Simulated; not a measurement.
System: HSiOF, charge 0, singlet. HSiOF (SMILES O[Si]F).
B3LYP-D3(BJ)/def2-TZVP minimum from the program:
```xyz
4

Si    -0.0135    -0.0091     0.6102
F     -0.7000     1.0493    -0.4186
O      0.7270    -1.0491    -0.4244
H      0.6724    -0.9234    -1.3804
```

Atomisation energy term by term, kcal/mol (programs: the program). UHF or UKS for unpaired electrons; spin-orbit terms are left out. Cores are frozen in correlated methods. Rows without X2C or -DK are non-relativistic. CBS(X,Y): correlation extrapolated as X^-3, Hartree-Fock from the larger set (Q,5: extrapolated as (X+1)exp(-9√X)). A bracket is a step between two methods taken in the basis named. '+ core + X2C': CCSD(T) terms for core correlation (cc-pwCVTZ, 1s frozen past Ne) and scalar relativity (cc-pVTZ-DK). For partners of very few electrons the exact lower level stands in for a higher one.

| term | basis | kcal/mol |
|---|---|---|
| Hartree-Fock | CBS(cc-pV(Q+d)Z,cc-pV(5+d)Z) | 262.95 |
| CCSD correlation | CBS(cc-pV(Q+d)Z,cc-pV(5+d)Z) | 110.86 |
| (T) | CBS(cc-pV(Q+d)Z,cc-pV(5+d)Z) | 8.61 |
| CCSDT(Q) - CCSD(T) | cc-pV(T+d)Z | -0.04 |
| core correlation | cc-pwCVTZ | 0.77 |
| scalar relativity | X2C, cc-pVTZ-DK | -0.69 |
| minus zero-point energy | B3LYP-D3(BJ)/def2-TZVP, harmonic | -10.07 |
| sum: D0 |  | 372.4 |

The step beyond CCSD(T) by other levels: CCSDT(Q) in cc-pV(D+d)Z 0.67 kcal/mol.
